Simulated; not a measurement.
Results of a calculation; reference values are marked as such.
Q: These are the eigenvalues of the occupied orbitals of an atom or ion with whole-number occupations (eV). Level of theory: Dirac Kohn-Sham, PBE, spin-unpolarised, spherical densities, point nucleus (a radial shooting solver on a logarithmic mesh with Libxc functionals).

1s1/2: -104028.0
2s1/2: -19101.04
2p1/2: -18387.27
2p3/2: -15310.58
3s1/2: -4740.411
3p1/2: -4417.463
3p3/2: -3717.077
3d3/2: -3199.203
3d5/2: -3054.050
4s1/2: -1166.260
4p1/2: -1023.005
4p3/2: -844.7106
4d3/2: -614.6721
4d5/2: -581.5727
4f5/2: -280.4956
4f7/2: -272.2665
5s1/2: -246.0295
5p1/2: -192.8435
5p3/2: -153.7521
5d3/2: -76.7835
5d5/2: -71.2345
6s1/2: -39.4050
6p1/2: -25.4095
6p3/2: -19.8049
6d3/2: -5.7090
6d5/2: -5.3994

Which element is it, and in what charge state? The configuration may be excited. Open shells, if any, are shared by 2j + 1.

A: Z = 88, radium, charge +1: Ra+ in [Rn] 6d1. The list shows which subshells hold electrons but not how many an open one holds; the 1s level, -3823 hartree, gives Z - s = 87.4 by -(Z - s)^2/2, which with screening and relativity narrows Z to a few neighbours, and the depths of the outer levels then fix element, charge and occupations together.

Timing: the calculation behind this took 0.24 s (wall time) on one thread (processor not recorded).
